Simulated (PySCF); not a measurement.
## Structure from 2D NMR

Compound of formula C5H8Si. Correlations simulated from computed shifts and the bond graph:

HSQC (one-bond C–H):
```tsv
δH	δC
6.15	138.3
6.10	125.0
5.91	138.3
0.31	-4.5
```

COSY cross peaks (H two or three bonds apart, from the bond graph; peaks can be absent where the dihedral angle is near 90°):
```tsv
δH	δH
6.15	6.10
6.15	5.91
6.10	5.91
4.55	0.31
```

HMBC (two and three bonds, from the bond graph):
```tsv
δH	δC
6.15	125.0, 114.1
6.10	138.3, 114.1, 99.6
5.91	125.0, 114.1
4.55	114.1, 99.6, -4.5
0.31	99.6
```

Carbons without hydrogens: δ 114.1, 99.6.

In vacuum, non-relativistic Hamiltonian, fast rotation and ring inversion assumed for equivalent nuclei, single conformer. Geometry from GFN2-xTB; shielding tensors at PBE0/pcSseg-1 (GIAO); PySCF.

Referencing at the same level of theory: TMS for $^{1}$H (σ = 31.72 ppm) and $^{13}$C (σ = 186.93 ppm).

Exchangeable hydrogens are left out of these lists.

Which molecule is this?

## Answers

SMILES C=CC#C[SiH2]C.

Numbering as in the mapped SMILES `[CH2:1]=[CH:2][C:3]#[C:4][SiH2:5][CH3:6]` (H(Xn): hydrogen on atom n). Ha(C1) is cis to C3; Hb(C1) is trans to C3.

- δC 138.3 is C1, a terminal =CH2 carbon (δH 6.15, 5.91).
- δC 125.0 is C2, an alkene CH (δH 6.10).
- δC 114.1 is C3, an alkyne carbon.
- δC 99.6 is C4, an alkyne carbon.
- δC -4.5 is C6, a methyl carbon bonded to Si (δH 0.31).
- HMBC from δH 6.15 reaches the proton-free carbon C3.
- HMBC from δH 6.10 reaches the proton-free carbons C3, C4.
- HMBC from δH 5.91 reaches the proton-free carbon C3.
- HMBC from δH 4.55 reaches the proton-free carbons C3, C4.
- COSY links 6.15–6.10, 6.15–5.91, 6.10–5.91, 4.55–0.31.

The data come from this structure; uniqueness wasn't tested.

Shifts are as computed. Against solution values, carbons near 30 ppm lie about +3 ppm off and those near 130 ppm about +5 ppm. Of 1309 compounds with measured shifts, 239 miss one by over three times the rms of a fit or turn the order of signals round; such compounds aren't used in these exercises.

Run time: the PBE0/pcSseg-1 NMR shielding run behind this (14 atoms in its input) needed 61 s on one thread of Intel Xeon at 2.5 GHz, with a peak memory of 0.7 GiB. The host was shared with other jobs, which can slow a run.
